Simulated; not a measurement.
Calculated with an electronic-structure code (gas phase, PBE0-D4/def2-TZVP geometries, no zero-point term in ΔE). CCSD(T)/CBS is the MP2 limit (def2-TZVPP, def2-QZVPP) plus CCSD(T) − MP2 in def2-TZVPP, frozen cores. DFT in def2-TZVPP. B3LYP here is the variant with VWN-RPA as its local correlation; programs differ in this. Elements past krypton have def2 core potentials. For Sn outer-core shells are correlated without core-valence functions, which leaves a few kJ/mol of doubt a bond. Each species was taken in one conformer, which may not be the lowest.

`[CH3][SnH2][SiH2]F` + `C=CC=S` → `F[SiH2]C=S` + `C=[CH][SnH2][CH3]`  (formal exchange of groups at the Si–Sn bond)

```
             level  ΔE (kJ/mol)  difference from CCSD(T)/CBS
            PBE-D4         63.5                         25.4
         r2SCAN-D4         58.8                         20.7
           PBE0-D4         60.1                         22.0
          B3LYP-D4         54.5                         16.4
           ωB97M-V         40.0                          1.9
            B2PLYP         47.7                          9.6
               PBE         65.3                         27.2
            r2SCAN         59.2                         21.1
              PBE0         61.5                         23.4
     HF/def2-TZVPP         45.2                          7.1
SCS-MP2/def2-TZVPP         33.0                         -5.1
   CCSD/def2-TZVPP         35.3                         -2.8
CCSD(T)/def2-TZVPP         35.8                         -2.3
     HF/def2-QZVPP         45.1                          7.0
SCS-MP2/def2-QZVPP         34.1                         -4.0
    CCSD/CBS(def2)         37.6                         -0.5
       CCSD(T)/CBS         38.1                            0
```

Largest T1 diagnostic among the species: 0.016.

In def2-TZVPP, CCSD(T) changes the Hartree–Fock value by −9.5 kJ/mol (the triples alone add +0.5 kJ/mol) and MP2 changes it by −10.0 kJ/mol. From PBE to PBE0 (25 % exact exchange), in def2-TZVPP and without D4, ΔE moves by −3.8 kJ/mol.

CCSD(T)/CBS has its own doubt, a few kJ/mol and more with outer-core shells, so smaller differences from it don't rank the levels.

Wall-clock times of runs on species here (7 to 12 atoms): PBE-D4/def2-TZVPP single point (4 runs), 1.8 to 2.6 s each; B3LYP-D4/def2-TZVPP single point (4 runs), 3.3 to 5.5 s each; B97M-V/def2-TZVPP single point (3 runs), 4.5 to 10 s each; wB97M-V/def2-TZVPP single point (4 runs), 7 to 12 s each; PBE0-D4/def2-TZVP relaxation (4 runs), 16 to 25 s each; PBE0-D4/def2-TZVP vibrational analysis (3 runs), 83 s to 1.9 min each. They ran on 2 to 4 threads of various Arm Neoverse and Intel Xeon processors. The hosts were shared, and the program was a development build.
